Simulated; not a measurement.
A nucleus of charge 90.7 with 88 electrons, configuration [Rn] 5f1 6d1.

All-electron calculation, Dirac Kohn-Sham, PBE, spin-unpolarised, spherical densities, finite nucleus; open shells fill j = l - 1/2 first; Fermi nuclear charge, rms radius 5.7848 fm. Program: a radial shooting solver on a logarithmic mesh with Libxc functionals.

Energy parts (Ry):
| part | energy |
|---|---|
| total | -54108.3209 |
| kinetic | 65682.2699 |
| electron-nucleus | -138962.9739 |
| Hartree | 20103.1558 |
| exchange-correlation | -930.7728 |

Orbitals (lengths in bohr, moments of r in powers of bohr; <r^-3> diverges for s and p1/2; r(90%) holds 90 % of the orbital's charge):
| orbital | occ. | eigenvalue (Ry) | <r^4> | <r^-3> | <1/r> | r(90%) |
|---|---|---|---|---|---|---|
| 1s1/2 | 2 | -8213.605 | 2.117e-07 | - | 119.4 | 0.0258 |
| 2s1/2 | 2 | -1527.140 | 0.00002893 | - | 30.10 | 0.0913 |
| 2p1/2 | 2 | -1473.365 | 0.00001659 | - | 30.08 | 0.0792 |
| 2p3/2 | 4 | -1211.254 | 0.00003062 | 33550 | 22.41 | 0.0925 |
| 3s1/2 | 2 | -384.7723 | 0.001030 | - | 10.97 | 0.222 |
| 3p1/2 | 2 | -360.0129 | 0.0008745 | - | 10.89 | 0.214 |
| 3p3/2 | 4 | -299.8567 | 0.001368 | 8270 | 8.864 | 0.239 |
| 3d3/2 | 4 | -259.9062 | 0.0008695 | 1469 | 8.767 | 0.214 |
| 3d5/2 | 6 | -247.6060 | 0.0009891 | 1140 | 8.353 | 0.221 |
| 4s1/2 | 2 | -98.26981 | 0.02110 | - | 4.700 | 0.469 |
| 4p1/2 | 2 | -87.10244 | 0.02155 | - | 4.593 | 0.473 |
| 4p3/2 | 4 | -71.53619 | 0.03244 | 2162 | 3.897 | 0.523 |
| 4d3/2 | 4 | -53.54584 | 0.03445 | 358.8 | 3.715 | 0.533 |
| 4d5/2 | 6 | -50.67095 | 0.03862 | 271.1 | 3.569 | 0.549 |
| 4f5/2 | 6 | -27.06083 | 0.04267 | 66.11 | 3.295 | 0.563 |
| 4f7/2 | 8 | -26.32214 | 0.04514 | 61.98 | 3.241 | 0.571 |
| 5s1/2 | 2 | -22.82233 | 0.3920 | - | 2.072 | 0.971 |
| 5p1/2 | 2 | -18.53259 | 0.4753 | - | 1.961 | 1.02 |
| 5p3/2 | 4 | -14.92563 | 0.7215 | 499.3 | 1.706 | 1.13 |
| 5d3/2 | 4 | -8.61796 | 1.263 | 67.72 | 1.482 | 1.31 |
| 5d5/2 | 6 | -8.08475 | 1.431 | 50.51 | 1.428 | 1.35 |
| 5f5/2 | 1 | -1.71012 | 13.57 | 5.252 | 0.9019 | 2.35 |
| 5f7/2 | 0 | -1.65473 | 14.95 | 4.813 | 0.8813 | 2.40 |
| 6s1/2 | 2 | -4.83080 | 9.180 | - | 0.8802 | 2.14 |
| 6p1/2 | 2 | -3.58367 | 14.45 | - | 0.7833 | 2.40 |
| 6p3/2 | 4 | -2.96541 | 23.06 | 83.49 | 0.6830 | 2.70 |
| 6d3/2 | 1 | -1.51417 | 86.48 | 7.238 | 0.4930 | 3.78 |
| 6d5/2 | 0 | -1.45772 | 98.13 | 5.357 | 0.4759 | 3.90 |

The highest occupied level is 6d3/2 at -20.601 eV. The configuration is held as typed, so some empty levels lie below it. Summed over all electrons, <r^2> = 57.23 bohr^2, which gives a Langevin (diamagnetic) susceptibility term of -45.3 x 10^-6 cm^3/mol.

Timing: the run behind this needed 0.27 s on one thread (processor not recorded).
